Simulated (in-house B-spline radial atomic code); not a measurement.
Successive ionisation energies of bohrium; each step leads to the configuration of the next row (after the last: [Ne] 3s1). Dirac energy differences include first-order Breit, QED and recoil terms. NIST's values go from ground level to ground level; the uncertainty of those that are theory runs from under 0.1 % in few-electron ions to several per cent in heavy many-electron ones. Computed with an all-electron radial atomic-structure program (B-spline basis): Dirac-Hartree-Fock, average of the configuration, finite nuclei.

```
  ion  configuration  ionisation energy (eV)  tabulated value (eV)  computed minus tabulated (eV)  highest orbital  largest mean radius (bohr)
Bh80+       [Ar] 3d9                 11297.5                 11130                            167            3d5/2                     0.12505
Bh81+       [Ar] 3d8                 11509.1                 11340                            169            3d5/2                     0.12456
Bh82+       [Ar] 3d7                 11722.3                 11560                            162            3d5/2                     0.12407
Bh83+       [Ar] 3d6                 11937.2                 11780                            157            3d5/2                     0.12358
Bh84+       [Ar] 3d5                       ?                     ?                              ?                ?                           ?
Bh85+       [Ar] 3d4                 12371.9                 12610                           -238            3d5/2                     0.12261
Bh86+       [Ar] 3d3                 12591.8                 12830                           -238            3d5/2                     0.12213
Bh87+       [Ar] 3d2                 12813.2                 13070                           -257            3d5/2                     0.12166
Bh88+       [Ar] 3d1                 13036.4                 13300                           -264            3d5/2                     0.12118
Bh89+   [Ne] 3s2 3p6                 14668.9                 13900                            769            3p3/2                     0.12071
Bh90+   [Ne] 3s2 3p5                 14873.4                 14100                            773            3p3/2                     0.12022
Bh91+   [Ne] 3s2 3p4                       ?                     ?                              ?                ?                           ?
Bh92+   [Ne] 3s2 3p3                       ?                     ?                              ?                ?                           ?
Bh93+   [Ne] 3s2 3p2                 15493.7                 17000                          -1506            3p3/2                      0.1189
Bh94+   [Ne] 3s2 3p1                 15702.6                 17300                          -1597            3p3/2                     0.11847
Bh95+       [Ne] 3s2                 17751.3                 17700                             51            3s1/2                     0.10854
```

Task: Fill in the row of Bh84+.

Result: ionisation energy (eV): 12153.7; tabulated value (eV): 11980; computed minus tabulated (eV): 174; highest orbital: 3d5/2; largest mean radius (bohr): 0.12309.

Task: Fill in the row of Bh91+.

Result: ionisation energy (eV): 15079.0; tabulated value (eV): 14300; computed minus tabulated (eV): 779; highest orbital: 3p3/2; largest mean radius (bohr): 0.11978.

Task: Fill in the row of Bh92+.

Result: ionisation energy (eV): 15285.8; tabulated value (eV): 14500; computed minus tabulated (eV): 786; highest orbital: 3p3/2; largest mean radius (bohr): 0.11934.

Where a p, d or f electron is removed, the computed value is a mean over both j, so it misses the tabulated one by a part of the spin-orbit splitting; averaging over terms and missing correlation add to the gap, relatively most at low charge.

Time and hardware: 17 timed runs behind this took 0.32 to 0.74 s of wall time each (median 0.44 s), on one thread (processor not recorded).
